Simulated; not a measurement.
Task: The darmstadtium ion Ds38+ is in [Xe] 4f14 5d(3/2: 4, 5/2: 0). Method: Dirac Kohn-Sham, relativistic LDA (MacDonald-Vosko exchange, VWN5 correlation), spin-unpolarised, spherical densities, finite nucleus; Fermi nuclear charge, rms radius of each element as measured or else 0.836 A^(1/3) + 0.57 fm; computed with a radial shooting solver on a logarithmic mesh with Libxc functionals. Sub-shells are occupied by j as written (lower j first in brackets). One electron is removed from 5p1/2, 5s1/2, 5p3/2, 5d3/2 in turn, with full relaxation. Which removal costs least, and what does each cost?

Result: 5d3/2 1371.4 eV; 5p3/2 1529.5 eV; 5p1/2 1752.5 eV; 5s1/2 1856.4 eV. The 5d3/2 electron leaves first.

Timing: 5 timed runs behind this took 0.1 to 0.11 s of wall time each (median 0.1 s), on one thread (processor not recorded).
